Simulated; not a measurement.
Task: All-electron atom: Fm2+ in [Hg] 5f13 6p5 (not the ground configuration). Calculated with a radial shooting solver on a logarithmic mesh with Libxc functionals: scalar-relativistic Kohn-Sham, PBE, spin-unpolarised, spherical densities, point nucleus. Some entries of the table are withheld. Estimate them.

orbital  occ.  eigenvalue (eV)  <r> (bohr)
1s          2        -143007.1     0.01196
2s          2        -27641.39     0.05020
2p          6        -22156.28     0.04811
3s          2        -7166.733      0.1299
3p          6        -5674.998      0.1364
3d         10        -4558.081      0.1247
4s          2        -1919.211      0.2790
4p          6        -1434.496      0.3047
4d         10              (1)      0.3149
4f         14        -578.4689      0.3047
5s          2        -449.4649      0.5662
5p          6        -294.4519      0.6439
5d         10        -149.0909      0.7450
6s          2         -73.9736       1.256
6p          5         -39.1544       1.607
5f         13              (2)       1.133
7s          0         -15.7654       3.228
6d          0         -12.9755       2.681
7p          0         -10.0618       4.258

Result: 
(1) 4d eigenvalue (eV): -1008.918
(2) 5f eigenvalue (eV): -18.3364

Run time: the run behind this took 0.24 s (wall time) on one thread (processor not recorded).
